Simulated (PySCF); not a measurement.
## At²⁺ (astatine, charge +2) across methods

[Xe] 4f14 5d10 6s2 6p3, high-spin 4S determinant. Calculation: PySCF 2.14, in x2c-QZVPPall; scalar relativity by spin-free X2C-1e.

```
method   E (hartree)  mean ε 6s α (eV)  mean ε 6s β (eV)  mean ε 6p α (eV)  Σ⟨r²⟩ (bohr²)   ⟨S²⟩
r2SCAN     -22872.84           -38.807           -35.781           -24.578          54.10  3.753
  PBE0     -22872.64           -40.201           -36.907           -25.435          54.15  3.752
   LDA     -22859.45           -38.132           -36.371           -24.189          54.16  3.751
   UHF  -22866.52398           -45.936           -38.702           -28.668          54.53  3.754
```

**Question.** Estimate the same row for PBE.

**Answer.** E (hartree) = -22872.98; mean ε 6s α (eV) = -37.920; mean ε 6s β (eV) = -35.833; mean ε 6p α (eV) = -24.079; Σ⟨r²⟩ (bohr²) = 54.21; ⟨S²⟩ = 3.751.

Spin-orbit coupling, which splits the p, d and f shells strongly at this Z, is absent. Spin-orbit coupling is strong in this species (close to jj coupling), so the high-spin LS determinant is a model state, not a physical level.
